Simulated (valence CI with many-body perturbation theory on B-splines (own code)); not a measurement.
Results of a calculation; reference values are marked as such.
**From CI to CI+MBPT in Db+**

Method: configuration interaction combined with many-body perturbation theory (CI+MBPT): four valence electrons over a frozen Dirac-Fock core [Rn] 5f14, radial functions for each j: 9 s, 9 p, 10 d, 8 f, 5 g, 3 h, 1 i, with the one-electron correlation potential Σ1 (screened to all orders), the two-electron term Σ2, the three-electron term Σ3, Breit, model QED; selected single and double excitations, second order for the rest, scaled by the run's own slope (own B-spline code, finite nucleus).

With an open or low-lying d shell, typical errors are a few hundred cm⁻¹, and configurations can be misplaced against each other by 1,000 to 3,000. Among the levels kept, up to 340 cm⁻¹ of a level comes from second order outside the variational space, and about a tenth of that is noise between levels of different J, which matters for small intervals.

Each rung adds one term. CI alone is the Dirac-Coulomb CI over the frozen core; QED comes last and gives the full result, which names the levels. Energies are above 6d2 7s2 3F_2 on the same rung, in cm⁻¹. A blank means that the level has no clear partner on that rung.

Names give the largest LS component (configuration and term), which can be under half, so a name can repeat, a term be missing and a line seem to break the LS rules; names also repeat where a configuration has a term twice. Letters in brackets count levels of one name in rising energy.

| Level | CI alone | + Σ1 | + Σ2 | + Σ3 | + Breit | Full |
| --- | --- | --- | --- | --- | --- | --- |
| 6d2 7s2 3P_0 | 6273 | 6678 | 5850 | 5899 | 5844 | 5814 |
| 6d2 7s2 3F_3 | 5935 | 7646 | 7791 | 7781 | 7682 | 7716 |
| 6d2 7s2 3P_2 | 8654 | 9942 | 9032 | 9102 | 8977 | 8908 |
| 6d2 7s2 3P_1 |  |  | 9453 | 9525 | 9387 | 9253 |
| 6d3 7s 5F_1 |  |  | 11172 | 11221 | 11053 | 10865 |
| 6d2 7s2 3F_4 | 10089 | 12420 | 12714 | 12691 | 12554 | 12593 |
| 6d3 7s 5F_2 | 17414 | 16540 | 13268 | 13312 | 13109 | 12863 |
| 6d3 7s 5F_3 | 19912 | 19919 | 16430 | 16477 | 16230 | 15968 |
| 6d2 7s2 1D_2 | 15812 | 18966 | 18362 | 18416 | 18197 | 18166 |
| 6d3 7s 5F_4 [a] |  |  | 18833 | 18857 | 18619 | 18446 |
| 6d3 7s 5F_4 [b] |  |  | 20287 | 20289 | 20053 | 19985 |
| 6d 7s2 7p 3F°_2 | 12694 | 15400 | 20939 | 21061 | 21245 | 21260 |
| 6d3 7s 5F_5 | 24341 | 25141 | 22159 | 22169 | 21874 | 21624 |
| 6d3 7s 5P_1 | 26344 | 26688 | 23734 | 23783 | 23546 | 23313 |
| 6d3 7s 5P_2 | 26012 | 26285 | 24168 | 24155 | 23935 | 23731 |
| 6d3 7s 3G_3 |  | 29296 | 26700 | 26692 | 26430 | 26156 |
| 6d3 7s 3H_4 [a] | 29629 | 30222 | 27679 | 27651 | 27383 | 27114 |
| 6d3 7s 3F_2 [a] | 29776 | 30108 | 27878 | 27809 | 27559 | 27288 |
| 6d3 7s 3P_0 [a] |  | 29471 | 27792 | 27790 | 27588 | 27288 |

How does the ionisation energy move along the ladder, and which term matters most?

CI alone 14.822, + Σ1 15.772, + Σ2 15.769, + Σ3 15.752, + Breit 15.747, + QED 15.746 eV. The largest step is Σ1, 0.949 eV. NIST lists 14 ± 1.6 eV (theoretical).

Timing: the calculation behind this took 9.7 min of wall time on one thread of Intel Xeon at 2.3 GHz. The host was shared with other jobs, which can slow a run.
